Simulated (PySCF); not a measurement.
W(THF)(CO)5, C9H8O6W (singlet state).
Bonds: W1–O2, W1–C15, W1–C17, W1–C19, W1–C21, W1–C23, O2–C3, O2–C6, C3–C4, C4–C5, C5–C6, C15–O16, C17–O18, C19–O20, C21–O22, C23–O24. Hydrogens: H7, H8 on C3; H9, H10 on C4; H11, H12 on C5; H13, H14 on C6.

Computed, not measured: PBE0-D3(BJ)/def2-SVP geometry optimisation, gas phase, def2 core potentials past Kr in PySCF 2.14.0.

Task: What internal coordinates does the optimisation give?

Result: 
```csv
bond,length (bohr)
W1–O2,4.305
W1–C15,3.741
W1–C17 and 3 like bonds,3.894
"O2–C3, O2–C6",2.705
"C3–C4, C5–C6",2.868
C3–H7 and 3 like bonds,2.082
C4–C5,2.884
C4–H9 and 3 like bonds,2.079
C15–O16,2.180
C17–O18 and 3 like bonds,2.168
```

Bonds in one row agree within 0.02 bohr and their mean is given. A selection of angles:
```csv
angle,degrees
O2–W1–C15,179.7
O2–W1–C17,91.1
C15–W1–C17,89.0
C15–W1–C21,88.4
C17–W1–C19,177.9
C17–W1–C21,89.5
C21–W1–C23,176.3
W1–O2–C3,124.3
C3–O2–C6,111.6
O2–C3–C4,104.8
C3–C4–C5,102.2
W1–C15–O16,179.9
W1–C17–O18,177.5
```

Torsions: W1–O2–C3–C4 168° (antiperiplanar); W1–O2–C6–C5 168° (antiperiplanar); O2–C3–C4–C5 31° (synclinal); C3–C4–C5–C6 -38° (synclinal); C4–C5–C6–O2 31° (synclinal). The mirror-image conformer, all signs reversed, is as good.

O2 (oxygen bonded to 2 C and W) is planar (angles 124.3°, 124.1° and 111.6°, sum 360.0°, 0.00 Å off the plane of its three neighbours). Of the pairs four or more bonds apart, H13···C23 is among the closest relative to their van der Waals radii: 2.86 Å, 99 % of the sum of Bondi's values. The 5 C–W bonds span 1.979 Å (W1–C15) to 2.061 Å (W1–C19), a spread of 0.082 Å. W1 (tungsten bonded to 5 C and O) is octahedral (the three widest angles are 179.7°, 177.9° and 176.3°, the others run from 87.9° to 91.9°). The 7 C–O bonds span 1.147 Å (C19–O20) to 1.432 Å (O2–C6), a spread of 0.285 Å.

Point group: C2 (every atom within 0.08 Å of its image). Not checked by PBE0-D3(BJ)/def2-SVP frequencies.

The PBE0-D3(BJ)/def2-SVP geometry optimisation behind this (24 atoms in its input) took 13 min on 2 threads of AMD EPYC 7B13, with a peak memory of 2.5 GiB. The host was shared with other jobs, which can slow a run.
